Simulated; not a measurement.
Correlation energies from several functionals, in hartree. Species: Cl2+ [Ne] 3s2 3p3; Eu [Xe] 4f7 6s2; Al9+ [He] 2s2; Tc [Kr] 4d5 5s2. Method: non-relativistic Kohn-Sham, exchange-only LDA, spin-polarised, spherical densities, point nucleus; computed with a radial shooting solver on a logarithmic mesh with Libxc functionals. Every spin shell is full or empty, so the densities are truly spherical. Functionals are evaluated on that one density, not self-consistently.

| functional | Cl2+ | Eu | Al9+ | Tc |
|---|---|---|---|---|
| PW92 | -1.1941 | -6.1702 | -0.36371 | -3.9328 |
| PZ | -1.1880 | -6.1635 | -0.36311 | -3.9251 |
| LYP | -0.60564 | -3.2441 | -0.13360 | -2.0756 |
| P86 | -0.62974 | -3.9819 | -0.15749 | -2.4399 |
| PW91 | -0.61094 | -3.7918 | -0.12866 | -2.3206 |
| AM05 | -1.0824 | -5.7765 | -0.31923 | -3.6498 |
| revTPSS | -0.57237 | -3.5596 | -0.11231 | -2.1736 |
| r2SCAN | -0.55789 | -3.5841 | -0.11131 | -2.1753 |

Timing: 4 timed runs behind this needed 0.07 to 0.26 s of wall time each, on one thread (processor not recorded).
